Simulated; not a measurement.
Which is lower?

Two relaxed structures of C2H4BF, closed shell (PBE0-D4/def2-TZVP; forces vanish, vibrations not checked).

A:

```
8
angstrom
B -0.3607 1.1820 -0.4189
C -0.1452 -0.3342 -0.3170
C 0.4909 -0.9299 0.6943
F -0.6266 -1.1167 -1.3080
H -0.9371 1.6607 -1.3463
H 0.0680 1.8643 0.4612
H 0.6273 -2.0051 0.7377
H 0.8834 -0.3212 1.4970
```

B:

B1  (-0.259, 1.427, -0.151)
C2  (0.181, 0.049, 0.268)
C3  (0.534, -1.061, 0.601)
F4  (-0.713, -1.759, -2.097)
H5  (-0.810, 1.578, -1.196)
H6  (-0.048, 2.350, 0.572)
H7  (0.855, -2.028, 0.918)
H8  (-0.387, -1.361, -1.320)
(Å)

Basis: def2-TZVPP; cores frozen in the correlated methods. B3LYP uses VWN-RPA correlation.

Q: Which structure is lower at CCSD(T), and by how much? (An estimate is asked for; the value comes from the calculation.)

A: By the calculation: A, by 16.46 kcal/mol (electronic energy, against the other). By their contacts, A is C₂H₄BF ([BH2][C]([CH2])[F]) and B is a complex of C₂H₃B ([BH2][C][CH]) + HF.

All methods give the same order:

| method | E(B) − E(A) (kcal/mol) |
| --- | --- |
| PBE-D4 | 21.47 |
| r2SCAN-D4 | 21.57 |
| PBE0-D4 | 22.69 |
| B3LYP-D4 | 19.09 |
| wB97M-V | 19.79 |
| HF | 18.44 |
| MP2 | 13.00 |
| CCSD | 16.81 |
| CCSD(T) | 16.46 |

The T1 diagnostic stays at or below 0.013. The restricted Hartree–Fock reference is unstable towards an unrestricted one at one or more of these structures.

Labels in which every atom is bracketed show which atoms are joined, not bond orders.

For scale, one of the runs: CCSD(T)/def2-TZVPP, 180 basis functions, launched by `dft run in.yaml --threads 2 --pin off --events-out ev --progress --plain --max-ram 4352MiB`. Time: 44 s of wall clock on 2 CPU threads of an Arm Neoverse V1; the host was shared. Peak host memory: 1.9 GiB.
